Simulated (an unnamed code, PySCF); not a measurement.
Reaction 2 R1 + R2 + R3 + 2 R4 → 5 P1 + P2, each structure at its B3LYP-D3(BJ)/def2-SVP stationary point, reached from a drawn start (curvature not checked).
R1: CH4 (SMILES C), charge 0, multiplicity 1.
P1, H2 (SMILES [H][H]) (charge 0, multiplicity 1):
| atom | x (Å) | y (Å) | z (Å) |
|---|---|---|---|
| H | 0.0000 | 0.0000 | 0.3804 |
| H | 0.0000 | 0.0000 | -0.3804 |
R2, H2O (SMILES O) (charge 0, multiplicity 1, Z-matrix in Å and degrees):
```
O
H 1 0.9667
H 1 0.9667 2 103.09
```
R3, HCl (SMILES Cl) (charge 0, multiplicity 1):
```xyz
2

Cl     0.000     0.000     0.645
H      0.000     0.000    -0.645
```
R4: SiH4 (SMILES [SiH4]), charge 0, multiplicity 1.
P2: C2H9ClOSi2 (SMILES C[Si](C)(Cl)O[SiH3]), charge 0, multiplicity 1.

P less R. No zero-point or thermal terms. One arrangement of each flexible species, with no search for the lowest.

Frozen-core correlation throughout. CBS: X⁻³ extrapolation of the correlation energy, Hartree–Fock from the larger set.

Codes used: unnamed code; PySCF for the D3/D4 terms. Each number belongs to the level named beside it.

Problem. Predict the reaction energy from MP2/CBS(cc-pV(T+d)Z, cc-pV(Q+d)Z) + ΔCCSD(T)/cc-pV(T+d)Z.

Solution. -50.0 kcal/mol

Problem. What reaction energy does r2SCAN-D3(BJ)/def2-TZVPP give?

Solution. -52.7 kcal/mol

Problem. Predict the reaction energy from PBE/def2-TZVPP.

Solution. -40.9 kcal/mol
